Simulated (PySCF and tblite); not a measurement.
The numbers below are computed, except where a source is named.
3 regioisomers of C9H12:

```
isomer                                                       SMILES
     A  [CH3:1][CH2:2][c:3]1[cH:4][cH:5][c:6]([CH3:7])[cH:8][cH:9]1
     B    [CH3:1][CH2:2][c:3]1[cH:4][cH:5][cH:6][cH:7][c:8]1[CH3:9]
     C  [CH3:1][CH2:2][c:3]1[cH:4][cH:5][cH:6][c:7]([CH3:8])[cH:9]1
```

Protocol: conformer search, at most 6 conformers an isomer, GFN2-xTB geometries, energies PBE0/6-31G* (D3(BJ) added where defined), GIAO shieldings PBE0/6-31G*, weights at 298.15 K with GFN2-xTB thermal terms. Programs: PySCF with density fitting and tblite.

Question: What shifts does each isomer give (ppm)?

Answer: 
A: ¹H (against TMS): 7.24 (H5/H8, 2H), 7.24 (H4/H9, 2H), 2.68 (H2, 2H), 2.33 (H7, 3H), 1.24 (H1, 3H). ¹³C (against TMS): 134.7 (C3), 128.4 (C6), 123.3 (C5/C8), 122.3 (C4/C9), 32.6 (C2), 22.9 (C7), 21.2 (C1).

B: ¹H (against TMS): 7.31 (H4, 1H), 7.29 (H5, 1H), 7.25 (H7, 1H), 7.22 (H6, 1H), 2.76 (H2, 2H), 2.32 (H9, 3H), 1.27 (H1, 3H). ¹³C (against TMS): 135.0 (C3), 128.4 (C8), 124.6 (C7), 122.5 (C4), 120.7 (C5), 120.1 (C6), 29.1 (C2), 21.8 (C9), 17.4 (C1).

C: ¹H (against TMS): 7.33 (H5, 1H), 7.13 (H9, 1H), 7.13 (H6, 1H), 7.10 (H4, 1H), 2.70 (H2, 2H), 2.35 (H8, 3H), 1.25 (H1, 3H). ¹³C (against TMS): 137.6 (C3), 131.4 (C7), 122.8 (C5), 122.8 (C9), 120.4 (C6), 119.4 (C4), 32.9 (C2), 23.2 (C8), 21.1 (C1).

Shifts are unscaled: against experiment ¹³C can be off by 15 ppm or more and ¹H by 0.8 ppm. At least one structure keeps an imaginary mode at the tight-binding level. The search found a single conformer for at least one isomer; other rotamers may be missing.

The calculation behind this (21 atoms in its input) took 2.5 min (wall time) on one thread of Arm Neoverse V1, with a peak memory of 0.83 GiB. The host was shared with other jobs.
